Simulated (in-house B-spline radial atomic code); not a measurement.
## How G0W0 and RPA depend on the start: Ds5+

Configuration [Rn] 5f14 6d5, highest spin. Computed with a B-spline radial code for spherical atoms: all electrons, scalar-relativistic (spin-free one-electron X2C), finite nucleus, each spin shell either full or empty, empty states to l = 9 with an (l + 1/2)⁻⁴ tail; G0W0 by contour deformation at full frequency.

Without the two-electron picture change, the correlation of inner shells comes somewhat too large for so heavy an element.

```json
{"start": "Hartree-Fock", "mean-field 6d up (eV)": "-69.31", "G0W0 (eV)": "-70.02", "QP weight": "0.973", "RPA correlation (Eh)": "-9.7868"}
{"start": "LDA VWN5", "mean-field 6d up (eV)": "-62.81", "G0W0 (eV)": "-70.43", "QP weight": "0.820", "RPA correlation (Eh)": "-10.333"}
{"start": "PBE", "mean-field 6d up (eV)": "-62.65", "G0W0 (eV)": "-70.39", "QP weight": "0.815", "RPA correlation (Eh)": "-10.327"}
{"start": "PBE0", "mean-field 6d up (eV)": "-64.56", "G0W0 (eV)": "-69.75", "QP weight": "0.908", "RPA correlation (Eh)": "-10.181"}
{"start": "HSE06", "mean-field 6d up (eV)": "-64.09", "G0W0 (eV)": "-69.65", "QP weight": "0.849", "RPA correlation (Eh)": "-10.19"}
{"start": "B3LYP (VWN-RPA)", "mean-field 6d up (eV)": "-63.98", "G0W0 (eV)": "-69.68", "QP weight": "0.834", "RPA correlation (Eh)": "-10.211"}
{"start": "TPSS", "mean-field 6d up (eV)": "-62.65", "G0W0 (eV)": "-70.43", "QP weight": "0.782", "RPA correlation (Eh)": "-10.307"}
{"start": "BHandHLYP", "mean-field 6d up (eV)": "-66.07", "G0W0 (eV)": "?", "QP weight": "?", "RPA correlation (Eh)": "?"}
{"start": "CAM-B3LYP", "mean-field 6d up (eV)": "-65.78", "G0W0 (eV)": "?", "QP weight": "?", "RPA correlation (Eh)": "?"}
{"start": "LC-wPBE", "mean-field 6d up (eV)": "-67.33", "G0W0 (eV)": "-70.01", "QP weight": "0.964", "RPA correlation (Eh)": "-10.187"}
{"start": "wB97X", "mean-field 6d up (eV)": "-66.70", "G0W0 (eV)": "-69.88", "QP weight": "0.964", "RPA correlation (Eh)": "-10.148"}
{"start": "PBEsol", "mean-field 6d up (eV)": "-62.70", "G0W0 (eV)": "-70.40", "QP weight": "0.811", "RPA correlation (Eh)": "-10.329"}
{"start": "BLYP", "mean-field 6d up (eV)": "-62.27", "G0W0 (eV)": "-70.38", "QP weight": "0.862", "RPA correlation (Eh)": "-10.329"}
{"start": "r2SCAN0", "mean-field 6d up (eV)": "-64.94", "G0W0 (eV)": "-69.79", "QP weight": "0.927", "RPA correlation (Eh)": "-10.112"}
{"start": "LDA exchange-only", "mean-field 6d up (eV)": "-61.57", "G0W0 (eV)": "-70.43", "QP weight": "0.904", "RPA correlation (Eh)": "-10.332"}
```

Q: What G0W0 level, weight and RPA correlation energy follow from the BHandHLYP start?

A: G0W0 level -69.94 eV, weight 0.957, RPA correlation -10.045 hartree.

Q: What G0W0 level, weight and RPA correlation energy follow from the CAM-B3LYP start?

A: G0W0 level -69.99 eV, weight 0.952, RPA correlation -10.165 hartree.

Q: How much of the dependence on the start does G0W0 remove?

A: The mean-field levels span 7.73 eV and the G0W0 levels 0.783 eV. Against 65 ± 2 eV (NIST, tabulated theory) the G0W0 removal energies are off by +4.65 to +5.43 eV, with spin-orbit coupling, Breit and QED terms left out.

Time and hardware: 10 timed runs behind this took 5.8 to 8.2 s of wall time each (median 7.8 s), on one thread of AMD EPYC 9R45 (Zen 5). The hosts were shared with other jobs.
